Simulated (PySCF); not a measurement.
Choosing a molecule for a target property.

All species are isolated and taken at one optimised geometry (atoms past krypton carry core potentials, spin–orbit coupling is left out); the electronic structure was computed with PySCF and density fitting.

Dipoles, sizes and rotational constants follow the conformer. The torsions of the flexible species, by atom-mapped SMILES:
- `[CH2:1]=[C:2]([Cl:3])[CH2:4][CH3:5]`: C1–C2–C4–C5 116°

The conformers of `ClC[C@H]1CBCCC1` aren't listed.

**Question.** Wanted: lowest singlet excitation above 6.4 eV (TDDFT CAM-B3LYP/def2-SVPD) and static isotropic polarisability below 60 au (CAM-B3LYP/def2-SVPD), at PBE0-D3(BJ)/def2-SVP geometries. Which candidate meets both?
A. `[CH3][Ti]([Cl])([Cl])[Cl]`
B. `C1CCNC1`
C. `[F][Ge]([F])([F])[F]`
D. `[CH2]([In]([CH2]C)[CH3])C`
E. `C(=O)C#CC#N`
F. `C(C)C(=C)Cl`
G. `ClC[C@H]1CBCCC1`

**Answer.** C. Computed values:
| species | lowest singlet excitation | static isotropic polarisability |
| --- | --- | --- |
| [CH3][Ti]([Cl])([Cl])[Cl] | 3.50 eV | 92.3 au |
| C(=O)C#CC#N | 3.68 eV | 58.5 au |
| [CH2]([In]([CH2]C)[CH3])C | 4.24 eV | 101.2 au |
| ClC[C@H]1CBCCC1 | 5.86 eV | 96.3 au |
| C1CCNC1 | 6.14 eV | 54.9 au |
| C(C)C(=C)Cl | 6.66 eV | 64.4 au |
| [F][Ge]([F])([F])[F] | 8.95 eV | 26.9 au |

**Question.** Wanted: HOMO energy between -10 eV and -9.3 eV (CAM-B3LYP/def2-SVPD) and HOMO–LUMO gap above 9 eV (CAM-B3LYP/def2-SVPD), at PBE0-D3(BJ)/def2-SVP geometries. Which candidate meets both?
A. `N#CC#CC=O`
B. `C[CH2][In]([CH3])[CH2]C`
C. `ClC[C@H]1CBCCC1`
D. `C1C(CC1)Br`
E. `C1CCNC1`
F. `[F][Ge]([F])([F])[F]`
G. `C=C(Cl)CC`

**Answer.** C. Computed values:
| species | HOMO energy | HOMO–LUMO gap |
| --- | --- | --- |
| [F][Ge]([F])([F])[F] | -14.49 eV | 13.21 eV |
| N#CC#CC=O | -10.51 eV | 8.12 eV |
| ClC[C@H]1CBCCC1 | -9.49 eV | 9.75 eV |
| C1C(CC1)Br | -9.09 eV | 9.98 eV |
| C=C(Cl)CC | -8.66 eV | 9.54 eV |
| C1CCNC1 | -8.04 eV | 9.35 eV |
| C[CH2][In]([CH3])[CH2]C | -7.74 eV | 7.56 eV |

**Question.** Wanted: lowest triplet excitation (Tamm–Dancoff) above 7 eV (TDA CAM-B3LYP/def2-SVPD) and electronic spatial extent ⟨r²⟩ about the centre of nuclear charge below 500 bohr² (CAM-B3LYP/def2-SVPD), at PBE0-D3(BJ)/def2-SVP geometries. Which candidate meets both?
A. `C=C(Cl)CC`
B. `C1CCNC1`
C. `[F][Ge]([F])([F])[F]`
D. `C(C=O)#CC#N`

**Answer.** C. Computed values:
```
             species  lowest triplet excitation (Tamm–Dancoff)  electronic spatial extent ⟨r²⟩ about the centre of nuclear charge
         C(C=O)#CC#N                                   3.08 eV                                                          787 bohr²
           C=C(Cl)CC                                   4.13 eV                                                          596 bohr²
             C1CCNC1                                   5.92 eV                                                          391 bohr²
[F][Ge]([F])([F])[F]                                   8.48 eV                                                          457 bohr²
```

Time and hardware: 8 timed runs behind this (TDDFT CAM-B3LYP/def2-SVPD; inputs of 5 to 20 atoms) needed 29 s to 21 min of wall time each (median 67 s), on one thread of various AMD EPYC, Arm Neoverse and Intel Xeon processors (where recorded). Some hosts were shared with other jobs, which can slow a run.
